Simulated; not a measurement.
Starting geometry of a relaxation: HfBr4, start shape: tetrahedral.

```xyz
5

Hf     0.0000     0.0000     0.0000
Br     0.0000     0.0000     2.8708
Br     2.7066     0.0000    -0.9569
Br    -1.3533     2.3440    -0.9569
Br    -1.3533    -2.3440    -0.9569
```
Charge 0, spin multiplicity 1.

Q: What does the optimisation end at, by B3LYP (VWN5)/def2-TZVP with def2 ECPs, restricted as run?

A: After 5 energy evaluations the energy has fallen by 2.81 eV and the intended bonds are there, in a shape that is tetrahedral. The end point (Td): minimum.

Final geometry:
Bonds (Å): Hf1–Br2 2.491, Hf1–Br3 2.491, Hf1–Br4 2.491, Hf1–Br5 2.491; angles (°): Br2–Hf1–Br3 109.5, Br2–Hf1–Br4 109.5, Br2–Hf1–Br5 109.5, Br3–Hf1–Br4 109.5, Br3–Hf1–Br5 109.5, Br4–Hf1–Br5 109.5.

Spin–orbit coupling is left out, which matters for heavy atoms. Bonds are judged by distance (1.2 times the sum of covalent radii, 1.32 for bridging hydrogen, 1.5 where pieces are held stiffly; atoms across a flat four-ring of two O, N, S or halogen bridges, and doubly bridged s-block atoms, are not joined).
